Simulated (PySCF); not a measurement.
BH₂Cl, SMILES BCl. Atoms are numbered in the order given.

```xyz
4

B      0.0000     0.0000     1.1875
H      0.0000    -1.0456     1.7459
H      0.0000     1.0456     1.7459
Cl     0.0000     0.0000    -0.5547
```
Charge 0, spin multiplicity 1.

Coordinates come from a B3LYP-D3(BJ)/def2-TZVP optimisation.

Calculation: HF/pcSseg-2 (PySCF).

GIAO shieldings, no solvent; atoms alike by connectivity are averaged. δ = σ(ref) − σ: ¹¹B against BF3 (σ = 104.0 ppm); ¹H against TMS (σ = 31.98 ppm); ³⁵Cl against HCl (σ = 947.2 ppm), references at their B3LYP-D3(BJ)/def2-TZVP geometries, non-relativistic (without spin–orbit terms, shifts of atoms bonded to Cl or Br come out too high).

Computed chemical shifts:
```
nucleus   atoms  count  δ (ppm)
-------  ------  -----  -------
¹¹B          B1      1     59.7
¹H       H2, H3      2     6.52
³⁵Cl        Cl4      1    212.8
```
